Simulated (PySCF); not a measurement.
Predicted microwave data (PBE0/pcSseg-1 in PySCF (dipole) on a GFN2-xTB geometry, gas phase) for one isomer of C7H8P2:

| Property | Result |
| --- | --- |
| Rotational constants | A = 2171, B = 765.9, C = 571.7 MHz |
| Dipole components | \|μa\| = 1.99 D, \|μb\| = 0.11 D, \|μc\| = 0.07 D |
| Inertial defect | -8.65 u·Å² |
| κ | -0.76 |

Question: Which structure is it? (One computed conformer of each.)
A. `[H]/[P:9]=[P:8]/[c:7]1[c:2]([CH3:1])[cH:3][cH:4][cH:5][cH:6]1` with C6–C7–P8–P9 -42°
B. `[cH:1]1[cH:2][p:3][c:4]([CH:5]2[CH2:6][CH2:7]2)[p:8][cH:9]1` with P3–C4–C5–C6 -146°
C. `[CH2:1]=[CH:2][c:3]1[cH:4][cH:5][p:6][c:7]([CH3:8])[p:9]1` with C1–C2–C3–C4 7°
D. `[H]/[P:8]=[P:7]/[c:6]1[cH:5][cH:4][cH:3][c:2]([CH3:1])[cH:9]1` with C5–C6–P7–P8 -165°
E. `[H]/[P:1]=[P:2]/[CH2:3][c:4]1[cH:5][cH:6][cH:7][cH:8][cH:9]1` with P1–P2–C3–C4 84°, P2–C3–C4–C5 -90°

Answer: D. It is [H]/P=P/c1cccc(C)c1, an asymmetric top, point group C1. The candidates at the same level (rigid rotor, commonest isotopes):

| SMILES | A (MHz) | B (MHz) | C (MHz) | μa (D) | μb (D) | μc (D) | Δ (u·Å²) | point group | rotor |
| --- | --- | --- | --- | --- | --- | --- | --- | --- | --- |
| c1cpc(C2CC2)pc1 | 2239 | 973.9 | 716.7 | 0.36 | 0.25 | 0.00 | -39.38 | Cs | asymmetric top |
| [H]/P=P/Cc1ccccc1 | 2505 | 711.8 | 612.6 | 0.65 | 0.27 | 0.29 | -86.73 | C1 | asymmetric top |
| C=Cc1ccpc(C)p1 | 2260 | 878.1 | 635.4 | 0.84 | 0.50 | 0.10 | -3.75 | – | asymmetric top |
| [H]/P=P/c1cccc(C)c1 | 2171 | 765.9 | 571.7 | 1.99 | 0.11 | 0.07 | -8.65 | C1 | asymmetric top |
| [H]/P=P/c1ccccc1C | 2100 | 866.3 | 644.6 | 1.29 | 0.30 | 0.01 | -39.98 | C1 | asymmetric top |

`C=Cc1ccpc(C)p1` has B 15 % too high; `c1cpc(C2CC2)pc1` has B 27 % too high; `[H]/P=P/Cc1ccccc1` has A 15 % too high; `[H]/P=P/c1ccccc1C` has B 13 % too high. No structure here is proved a minimum.

Cost: 5 timed runs behind this (PBE0/pcSseg-1 NMR shielding; inputs of 17 atoms) needed 40 s to 1.8 min of wall time each (median 46 s), on one thread of Arm Neoverse V2 (where recorded). Some hosts were shared, so the times are rough.
